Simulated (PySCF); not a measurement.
Cards and structures have been mixed up. Pair them.

Structures:
1. `C#CCCF`
2. `C[c-]12->[Ti+]345([CH3])([CH3])([CH3])<-[cH]([cH]->3[cH]->41)[cH]->52`
3. `c1c(O[SiH3])ccc(c1)N=C`

Card P (geometry PBE0-D3(BJ)/def2-SVP):
- Rotational constants A, B, C: 27.121, 2.250, 2.134 GHz
- Static isotropic polarisability (CAM-B3LYP/def2-SVPD): 48.2 au
- Lowest singlet excitation (TDDFT CAM-B3LYP/def2-SVPD): 6.51 eV (191 nm, f = 0.000)
- Largest of the computed one-bond spin–spin couplings (means over like bonds) (B3LYP/pcJ-1, spin–dipole term left out for some pairs): 13C–1H +273.3, 19F–13C -241.8, 13C–13C +199.1, 13C–1H +158.1 (×2), 13C–1H +138.8 (×2), 13C–13C +74.5, 13C–13C +39.9 Hz
- Dipole moment (CAM-B3LYP/def2-SVPD): 1.31 D
- Point group: Cs

Card Q (geometry PBE0-D3(BJ)/def2-SVP):
- Rotational constants A, B, C: 1.414, 1.067, 0.943 GHz
- Static isotropic polarisability (PBE0/def2-SVPD): 141.9 au
- 13C chemical shifts (computed TMS as zero) by class (GIAO B3LYP/pcSseg-1 (pcSseg-2 on Ti)): 136.5 (1 C), 119.0 (2 C), 114.4 (2 C), 59.1 (3 C), 18.0 (1 C) ppm
- Dipole moment (PBE0/def2-SVPD): 1.32 D
- Lowest singlet excitation (TDDFT PBE0/def2-SVPD): 3.76 eV (330 nm, f = 0.000)
- HOMO energy (PBE0/def2-SVPD): -7.02 eV

Card R (geometry PBE0-D3(BJ)/def2-SVP):
- Rotational constants A, B, C: 4.382, 0.524, 0.474 GHz
- Static isotropic polarisability (wB97X-D/def2-SVPD): 125.1 au
- Vertical ionisation energy (ΔSCF wB97X-D/def2-SVPD): 8.04 eV
- Point group: C1
- Lowest triplet excitation (Tamm–Dancoff) (TDA wB97X-D/def2-SVPD): 3.33 eV
- 13C chemical shifts (computed TMS as zero) by class (GIAO PBE0/pcSseg-1): 161.7 (1 C), 153.9 (1 C), 150.3 (1 C), 127.9 (2 C), 121.8 (2 C) ppm

Species are written as SMILES; each is one conformer at its optimised geometry, gas phase, non-relativistic unless stated. Electronic properties by PySCF. NMR classes are plain means over equivalent atoms (diastereotopic ones count apart unless rotation or inversion swaps them), as if these changed places fast.

Question: Which card belongs to which structure?

Answer: P = 1, Q = 2, R = 3. What ties each card to its structure:
- 1 (card P), C4H5F, monoisotopic mass 72.0 u, 5 heavy atoms: point group Cs; an asymmetric top with C = 2.134 GHz, the highest such constant on the cards; polarisability 48.2 au for 38 electrons; dipole 1.31 D.
- 2 (card Q), C9H16Ti, monoisotopic mass 172.1 u, 10 heavy atoms: 9 C in 5 classes; the least shielded carbon (136.5 ppm) is a carbon bonded to 3 C and Ti; an asymmetric top with C = 0.943 GHz; polarisability 141.9 au for 92 electrons; dipole 1.32 D.
- 3 (card R), C7H9NOSi, monoisotopic mass 151.0 u, 10 heavy atoms: 7 C in 5 classes; the least shielded carbon (161.7 ppm) is an aromatic carbon bearing oxygen; an asymmetric top with C = 0.474 GHz, the lowest such constant on the cards; polarisability 125.1 au for 80 electrons.

Wall times: B3LYP/pcJ-1 indirect spin-spin coupling (10 atoms), 10 s on one thread; PBE0/pcSseg-1 NMR shielding (19 atoms), 25 s on one thread; TDDFT CAM-B3LYP/def2-SVPD (10 atoms), 26 s on one thread; PBE0-D3(BJ)/def2-SVP geometry optimisation (3 runs, 10 to 26 atoms), 7.8 s to 11 min each on 1 to 2 threads; TDDFT wB97X-D/def2-SVPD (19 atoms), 95 s on one thread; B3LYP/pcSseg-1 Ti:pcSseg-2 NMR shielding (26 atoms), 2 min on 2 threads; TDDFT PBE0/def2-SVPD (26 atoms), 3.9 min on 2 threads. They ran on AMD EPYC 7571 or AMD EPYC 9R45 (where recorded). The times give a sense of scale, and aren't a controlled comparison. Some hosts were shared with other jobs, which can slow a run.
